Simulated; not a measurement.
Reactions of `[F][Mo](=[S])(=[S])[Cl]`.

Calculated with an electronic-structure code (gas phase, PBE0-D4/def2-TZVP geometries, no zero-point term in ΔE). CBS: MP2 limit from def2 TZ/QZ plus the TZ coupled-cluster correction, frozen cores. This one scheme is used for every species. DFT in def2-TZVPP. def2 core potentials past Kr. For Mo outer-core shells are correlated without core-valence functions, which leaves a few kJ/mol of doubt a bond. One conformer a species, not always the lowest.

| reaction | CCSD(T)/def2-SVP (kJ/mol) | ωB97M-V (kJ/mol) | HF/CBS(def2) (kJ/mol) | PBE-D4 (kJ/mol) |
| --- | --- | --- | --- | --- |
| `[F][Mo](=[S])(=[S])[Cl]` + HCl → `[S]=[Mo](=[S])([Cl])[Cl]` + H–F | -12 | -10 | -7 | -12 |
| `[F][Mo](=[S])(=[S])[Cl]` + H–F → `[F][Mo]([F])(=[S])=[S]` + HCl | 8 | 8 | 6 | 10 |
| `[F][Mo](=[S])(=[S])[Cl]` + CH₄ → `[CH3][Mo]([F])(=[S])=[S]` + HCl | 131 | 126 | 123 | 137 |
| `[F][Mo](=[S])(=[S])[Cl]` + H₂O → `[OH][Mo](=[S])(=[S])[Cl]` + H–F | 12 | 18 | 21 | 19 |
| `[F][Mo](=[S])(=[S])[Cl]` + H₂O → `[OH][Mo]([F])(=[S])=[S]` + HCl | 22 | 26 | 26 | 29 |
| `[F][Mo](=[S])(=[S])[Cl]` + NH₃ → `[NH2][Mo]([F])(=[S])=[S]` + HCl | 32 | 40 | 41 | 44 |
| `[F][Mo](=[S])(=[S])[Cl]` + CH₄ → `[CH3][Mo](=[S])(=[S])[Cl]` + H–F | 122 | 119 | 119 | 128 |
| `[F][Mo](=[S])(=[S])[Cl]` + NH₃ → `[NH2][Mo](=[S])(=[S])[Cl]` + H–F | 20 | 31 | 35 | 34 |

Question: Give the CCSD(T)/CBS values in the same order. (An estimate is asked.)

Answer: the program gave: -28, 26, 128, 13, 38, 46, 104, 19 kJ/mol.

Largest T1 diagnostic: 0.025, for `[CH3][Mo]([F])(=[S])=[S]`, so its coupled-cluster energy is less sure.

Wall times of runs on species here (2 to 8 atoms): PBE-D4/def2-TZVPP single point (14 runs), 0.2 to 4 s each; B97M-V/def2-TZVPP single point (14 runs), 0.45 to 14 s each; PBE0-D4/def2-TZVP relaxation (14 runs), 0.65 to 37 s each; CCSD(T)/def2-TZVPP single point (14 runs), 0.25 s to 5.5 min each. They ran on 2 to 4 threads of various AMD EPYC, Arm Neoverse and Intel Xeon processors (where recorded). Some hosts were shared, and the program was a development build.
